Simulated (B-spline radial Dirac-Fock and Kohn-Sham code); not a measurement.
# Pm²⁹⁺: K-LL lines in intermediate coupling

System: the Pm²⁹⁺ ion in the configuration [Ar] 3d10 4s2 4p2.

Level of theory: ΔSCF Dirac-Fock with Breit, self-energy and vacuum polarisation, finite nucleus, configuration average; a radial atomic solver. The two-hole levels come from diagonalising the Coulomb interaction among the jj configurations; intensities are independent-particle Coulomb rates. Kinetic energies are from the vacuum level. No correlation. Open outer shells are spectators and are not coupled to the holes. The rates lack the Breit term, which in heavy atoms raises K-L1L1 and K-L1L2. Labels follow the leading weight; the literature often keeps the label of the LS limit.

```
kinetic energy (eV)  J  leading jj holes (weight)  leading LS term (weight)  intensity (%)
            29068.7  0                L1L1 (0.99)                ¹S0 (0.99)            9.5
            29487.7  1                L1L2 (0.99)                ³P1 (0.58)           14.1
            29524.1  0                L1L2 (1.00)                ³P0 (1.00)            1.5
            29862.7  0                L2L2 (0.99)                ³P0 (0.64)            2.6
            30024.8  1                L1L3 (0.99)                ¹P1 (0.58)           11.8
            30087.1  2                L1L3 (1.00)                ³P2 (1.00)            2.9
            30434.0  2                L2L3 (1.00)                ¹D2 (0.69)           40.6
            30455.6  1                L2L3 (1.00)                ³P1 (1.00)            0.1
            30969.0  0                L3L3 (1.00)                ¹S0 (0.64)            2.5
            31008.5  2                L3L3 (1.00)                ³P2 (0.69)           14.6
```

The strongest line, by its leading LS label ¹D2, lies at 30434.0 eV. The mean weight of the leading component is 1.00 in jj and 0.78 in LS coupling, so jj labels describe these levels better.

Values without a named source are computed, but for edge energies of neutral atoms, which are taken from tables.
